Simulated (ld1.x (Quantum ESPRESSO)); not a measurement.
## Pr TM: all-electron and pseudo phase curves

- Element: Pr
- Generator: ld1.x (Quantum ESPRESSO) 7.5
- Type: norm-conserving Troullier–Martins (Kleinman–Bylander form)
- Functional: LDA (PZ)
- Relativity: scalar-relativistic
- Frozen core: [Kr] 4d10
- Valence charge: 13
- Reference configuration: 4f3 5s2 5p6 5d0.5 6s1.5 6p0
- Partial waves: 5s (bound): rc 1.50 bohr; 5d (bound): rc 2.55 bohr; 4f (bound): rc 1.35 bohr; 5p (bound): rc 1.85 bohr
- Local potential: the p channel
- Core correction: a·sin(br)/r model core inside 0.95 bohr

Occupied shells without a wave of their own: 6s. They enter only through the test configuration that unscreens the potential, and ld1.x also counts them in the model core charge.

The phase is arctan(r·u′/u) with u = r·R(r), unwrapped; energies in Ry, scanned from -5 to 5 Ry. A pole is an energy at which the radial function vanishes at the test radius. The pseudo phase is shifted by a multiple of π to meet the all-electron one at the reference energy, and phase errors are pseudo minus all-electron; the curves can meet again beyond the range given. Levels narrower than the energy grid can be missing from the lists of poles.

Task: For each channel, where are the poles, and over which energies does the pseudopotential scatter like the atom?

Result:

```tsv
channel	radius (bohr)	reference energy (Ry)	poles, all-electron	poles, pseudo	unbroken range about the reference energy with phases within 0.05 rad	phase error 1 Ry above the reference energy (rad)
s	2.76	-2.83	-2.65, 4.08	-2.65, 2.13	below -0.3	-0.003
p	2.76	-1.54	-1.14	-1.14	below 1.3	-0.002
d	2.76	-0.13	1.16	1.15	below 3.3	-0.002
f	2.76	-0.06	0.04, 4.14	0.04, 4.61	below 1.3	+0.018
```

ld1.x takes every shell without a wave as core, so the model core holds the 6s electrons as well and exchange and correlation see them twice. This cancels in the reference configuration, but the file is broken for other ones, and its errors say nothing about a proper core correction.

Phases in the d channel:

```csv
E (Ry),all-electron,pseudo
-5.00,1.403,1.402
-4.74,1.397,1.397
-4.48,1.392,1.392
-4.22,1.386,1.386
-3.96,1.379,1.379
-3.70,1.371,1.371
-3.44,1.363,1.363
-3.18,1.353,1.353
-2.92,1.342,1.341
-2.66,1.328,1.328
-2.40,1.312,1.312
-2.14,1.293,1.292
-1.88,1.268,1.267
-1.62,1.235,1.235
-1.36,1.190,1.189
-1.10,1.122,1.122
-0.84,1.011,1.010
-0.58,0.796,0.795
-0.32,0.298,0.298
-0.06,-0.563,-0.563
0.20,-1.101,-1.101
0.46,-1.334,-1.335
0.72,-1.456,-1.457
0.98,-1.532,-1.533
1.24,-1.586,-1.589
1.50,-1.630,-1.633
1.76,-1.669,-1.673
2.02,-1.706,-1.712
2.28,-1.745,-1.753
2.54,-1.790,-1.801
2.80,-1.845,-1.862
3.06,-1.918,-1.946
3.32,-2.026,-2.077
3.58,-2.205,-2.308
3.84,-2.542,-2.760
4.10,-3.142,-3.449
4.36,-3.760,-3.963
4.62,-4.115,-4.226
4.88,-4.301,-4.369
```

Cost: the run behind this took 3.4 s (wall time) on one thread (processor not recorded).
